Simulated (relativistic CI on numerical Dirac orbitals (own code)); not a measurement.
**One change at a time: Fl¹¹³⁺**

Base calculation: Dirac-Coulomb-Breit CI, separate exchange-only KLI orbitals for each configuration, QED by a radiative potential.

Configuration list: 1s, 2s, 2p, 3s, 3p, 3d, 4s, 4p, 4d, 4f, 5s, 5p, 5d, 5f, 5g, 6s, 6p, 6d. Levels of other configurations are missing.

The lowest level and the first level of each name with at least 55 % of one term (blank where a level has no safe partner in the second run):

```csv
Level,Base (eV),Shift (eV)
1s 2S_1/2,0,0
2p 2P°_1/2,164448,+507
2s 2S_1/2,164923,+433
2p 2P°_3/2,178436,+522
3p 2P°_1/2,199653,+543
3s 2S_1/2,199790,+520
3d 2D_3/2,203810,+553
3p 2P°_3/2,203818,+545
3d 2D_5/2,204670,+552
4p 2P°_1/2,211288,+550
4s 2S_1/2,211342,+541
4d 2D_3/2,212998,+554
4p 2P°_3/2,213001,+550
4f 2F°_5/2,213365,+554
```

(1) One thing was changed in a second run, which moved the levels as shown. Which?
A. non-relativistic limit
B. Breit term removed
C. QED terms removed
D. configuration mixing switched off

Results:

(1) C. QED terms removed. QED shifts follow the density of s (and p1/2) electrons at the nucleus, so configurations move by their count of such electrons; where none moves, the smaller shifts of p3/2 electrons and of j = l + 1/2 against j = l − 1/2 set the pattern.

Time and hardware: of two timed runs behind this, the shorter took 0.18 s of wall time and the longer 1.2 s, on one thread (processor not recorded).
